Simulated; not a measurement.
`C[SiH](O)[SiH2]O` + `[O]=[Mo](=[O])([OH])[Cl]` → `C[SiH](Cl)[SiH2]O` + `[O]=[Mo](=[O])([OH])[OH]`  (redistribution)

Program: an electronic-structure code. Geometries: PBE0-D4/def2-TZVP. ΔE: electronic, gas phase. CCSD(T)/CBS is the MP2 limit (def2-TZVPP, def2-QZVPP) plus CCSD(T) − MP2 in def2-TZVPP, frozen cores. Functionals use def2-TZVPP. B3LYP here is the variant with VWN-RPA as its local correlation; programs differ in this. def2 core potentials past Kr. For Mo outer-core shells are correlated without core-valence functions, which leaves a few kJ/mol of doubt a bond. One conformer a species, not always the lowest.

Problem. Is it downhill or uphill in electronic energy at CCSD(T)/CBS, and by how much? (Best estimate.)

Solution. The program gave: Uphill: ΔE = +21.2 kJ/mol.

Problem. What do these levels give: PBE-D4, r2SCAN-D4, B3LYP-D4, ωB97X-V, ωB97M-V, PBE0, HF/def2-TZVPP, MP2/def2-TZVPP, CCSD/def2-TZVPP, CCSD(T)/def2-TZVPP, HF/def2-QZVPP, HF/CBS(def2)? (An estimate is asked.)

Solution. The calculation gave: PBE-D4 10.7, r2SCAN-D4 14.6, B3LYP-D4 16.1, ωB97X-V 12.0, ωB97M-V 13.7, PBE0 13.6, HF/def2-TZVPP 17.5, MP2/def2-TZVPP 35.0, CCSD/def2-TZVPP 20.3, CCSD(T)/def2-TZVPP 22.0, HF/def2-QZVPP 19.3, HF/CBS(def2) 19.5 kJ/mol.

Largest T1 diagnostic among the species: 0.025, so the coupled-cluster value is less sure than usual.

In def2-TZVPP, CCSD(T) changes the Hartree–Fock value by +4.5 kJ/mol (the triples alone add +1.8 kJ/mol) and MP2 changes it by +17.5 kJ/mol.

Wall times of runs on species here (6 to 13 atoms): PBE-D4/def2-TZVPP single point (4 runs), 2.1 to 3.5 s each; B3LYP-D4/def2-TZVPP single point (4 runs), 3.2 to 7.5 s each; MP2/def2-QZVPP single point (4 runs), 12 to 31 s each; CCSD(T)/def2-TZVPP single point (4 runs), 2.3 to 4.7 min each. They ran on 4 threads of Arm Neoverse V1 or Arm Neoverse V2. The hosts were shared, so the times are rough. The program was a development build.
